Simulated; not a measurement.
Consider the ligand exchange at the Al–C bond: `C[CH](C)[AlH][NH2]` + `BO` → `B[O][AlH][NH2]` + `CCC`.

Calculated with an electronic-structure code (gas phase, PBE0-D4/def2-TZVP geometries, no zero-point term in ΔE). CCSD(T)/CBS adds triple-zeta CCSD(T) − MP2 to the extrapolated MP2 energy (def2 sets, frozen cores). This one scheme is used for every species. Functionals use def2-TZVPP. B3LYP here is the variant with VWN-RPA as its local correlation; programs differ in this. Each species was taken in one conformer, which may not be the lowest.

Is it downhill or uphill in electronic energy at CCSD(T)/CBS, and by how much? (An estimate is asked.)

The program gave: Downhill: ΔE = -161.2 kJ/mol.

What do these levels give: PBE-D4, B3LYP-D4, HF/def2-TZVPP, MP2/def2-TZVPP, SCS-MP2/def2-QZVPP, MP2/CBS(def2)? (An estimate is asked.)

The calculation gave: PBE-D4 -145.9, B3LYP-D4 -164.2, HF/def2-TZVPP -191.5, MP2/def2-TZVPP -162.1, SCS-MP2/def2-QZVPP -167.9, MP2/CBS(def2) -162.7 kJ/mol.

Largest T1 diagnostic among the species: 0.014.

From BLYP to BHLYP (50 % exact exchange), in def2-TZVPP and without D4, ΔE moves by −12.0 kJ/mol. The D4 term adds +7.0 kJ/mol with B3LYP and +4.0 kJ/mol with PBE0; it sums over pairs of atoms, weighted by their polarisabilities, and B3LYP, whose exchange is more repulsive, gets the larger term. Leaving LDA and LC-ωPBE aside and taking each functional with its dispersion term where it has one, the values, not all of them listed here, spread over 29.0 kJ/mol, from BHLYP-D4 to revPBE-D4. LDA lies +4.0 kJ/mol from PBE without D4.

Wall-clock times of runs on species here (5 to 15 atoms): revPBE-D4/def2-TZVPP single point (4 runs), 0.55 to 6 s each on 2 threads, plus one NVIDIA H100 GPU for one of the runs; PBE0-D4/def2-TZVP vibrational analysis (4 runs), 13 s to 3.3 min each on 2 threads, plus one NVIDIA H100 GPU for one of the runs. They ran on AMD EPYC 7R13 or Arm Neoverse V1 (where recorded). Some hosts and some GPUs were shared with other jobs. The program was a development build.
